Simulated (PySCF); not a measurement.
**Radial density of At⁻ (astatine, charge -1)**

UHF, [Rn], closed-shell 1S. Calculation: PySCF 2.14, in aug-cc-pV5Z-PP with ECP60MDF; scalar relativity through the core potential. This is the valence pseudo-density: the core potential removes the inner electrons and smooths the orbitals near the nucleus.

```
r (bohr)  4πr²ρ (e/bohr)
 0.00468       1.163e-05
 0.00787       2.803e-05
  0.0132       6.190e-05
  0.0223       0.0001169
  0.0374       0.0001890
  0.0630       0.0003285
   0.106        0.001268
   0.178         0.01223
   0.300          0.2577
   0.504           6.607
   0.848           24.30
    1.43           9.280
    2.40           3.739
    4.03          0.8679
    6.79         0.05540
    11.4       0.0005646
```

Energies and moments cover only the electrons outside the core potential. Spin-orbit coupling, which splits the p, d and f shells strongly at this Z, is absent.

Run time: the PySCF run behind this needed 1.8 s on 2 threads of Arm Neoverse V2. The host was shared, so the time is rough. Work shared with other runs, such as the integrals, isn't counted.
